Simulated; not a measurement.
Ionisation ladder of tantalum, from Ta22+ to Ta43+. Each ion is in the ground configuration listed by NIST, and IE = E(next ion) - E(this ion). All-electron calculation, non-relativistic Kohn-Sham, TPSS, spin-polarised, spherical densities, point nucleus; open shells are filled with parallel spins first (spin-orbit coupling, left out, can overturn this in heavy ions); meta-GGA in the generalised Kohn-Sham scheme; relativity is left out, which matters for an element this heavy. Program: a radial shooting solver on a logarithmic mesh with Libxc functionals.

| species | configuration | E (hartree) | IE, Delta-SCF (eV) | -e(HOMO) (eV) | HOMO | <r> HOMO (bohr) | IE, NIST (eV) | kind | error (eV) |
|---|---|---|---|---|---|---|---|---|---|
| Ta22+ | [Kr] 4d10 4f5 | -14606.4119 | 643.14 | 620.65 | 4f up | 0.475 | 660 | theory | -16.9 |
| Ta23+ | [Kr] 4d10 4f4 | -14582.7769 | 688.83 | 665.81 | 4f up | 0.467 | 700 | theory | -11.2 |
| Ta24+ | [Kr] 4d10 4f3 | -14557.4630 | 735.54 | 712.02 | 4f up | 0.460 | 750 | theory | -14.5 |
| Ta25+ | [Kr] 4d10 4f2 | -14530.4324 | 783.26 | 759.24 | 4f up | 0.453 | 790 | theory | -6.7 |
| Ta26+ | [Kr] 4d10 4f1 | -14501.6482 | 831.93 | 807.44 | 4f up | 0.446 | 832 | theory | -0.1 |
| Ta27+ | [Kr] 4d10 | -14471.0753 | 1072.6 | 1049.0 | 4d | 0.461 | 1064 | theory | +8.6 |
| Ta28+ | [Kr] 4d9 | -14431.6578 | 1120.2 | 1096.3 | 4d down | 0.457 | 1110 | theory | +10.2 |
| Ta29+ | [Kr] 4d8 | -14390.4920 | 1168.2 | 1144.1 | 4d down | 0.454 | 1160 | theory | +8.2 |
| Ta30+ | [Kr] 4d7 | -14347.5623 | 1216.5 | 1192.3 | 4d down | 0.450 | 1211 | theory | +5.5 |
| Ta31+ | [Kr] 4d6 | -14302.8551 | 1265.2 | 1240.8 | 4d down | 0.447 | 1262 | theory | +3.2 |
| Ta32+ | [Kr] 4d5 | -14256.3592 | 1328.2 | 1303.0 | 4d up | 0.442 | 1313 | theory | +15.2 |
| Ta33+ | [Kr] 4d4 | -14207.5473 | 1379.0 | 1353.5 | 4d up | 0.439 | 1382 | theory | -3.0 |
| Ta34+ | [Kr] 4d3 | -14156.8703 | 1430.1 | 1404.5 | 4d up | 0.435 | 1434 | theory | -3.9 |
| Ta35+ | [Kr] 4d2 | -14104.3134 | 1481.7 | 1455.8 | 4d up | 0.432 | 1490 | theory | -8.3 |
| Ta36+ | [Kr] 4d1 | -14049.8637 | 1533.4 | 1507.5 | 4d up | 0.429 | 1542 | theory | -8.6 |
| Ta37+ | [Kr] | -13993.5110 | 1732.9 | 1707.8 | 4p | 0.437 | 1748 | theory | -15.1 |
| Ta38+ | [Ar] 3d10 4s2 4p5 | -13929.8264 | 1782.9 | 1758.0 | 4p down | 0.434 | 1799 | theory | -16.1 |
| Ta39+ | [Ar] 3d10 4s2 4p4 | -13864.3055 | 1832.0 | 1807.7 | 4p down | 0.432 | 1857 | theory | -25.0 |
| Ta40+ | [Ar] 3d10 4s2 4p3 | -13796.9803 | 1898.1 | 1872.3 | 4p up | 0.429 | 1910 | theory | -11.9 |
| Ta41+ | [Ar] 3d10 4s2 4p2 | -13727.2272 | 1949.3 | 1923.8 | 4p up | 0.427 | 2053 | theory | -103.7 |
| Ta42+ | [Ar] 3d10 4s2 4p1 | -13655.5916 | 1999.6 | 1974.7 | 4p up | 0.424 | 2113 | theory | -113.4 |
| Ta43+ | [Ar] 3d10 4s2 | -13582.1075 | 2130.5 | 2106.7 | 4s | 0.426 | 2254 | theory | -123.5 |

Reference values: NIST Atomic Spectra Database (exp. = measured, semi-emp. = semi-empirical, theory = theoretical value adopted there). The ionisation energy per charge of the ion left behind rises most, in proportion, at Ta27+ ([Kr] 4d10), from 30.812 to 38.307 eV. Relativity is left out here, which matters for elements this heavy. Open shells are spherical and high-spin; term and fine-structure splittings are not resolved.

Cost: 23 timed runs behind this took 0.12 to 0.19 s of wall time each (median 0.14 s), on one thread (processor not recorded).
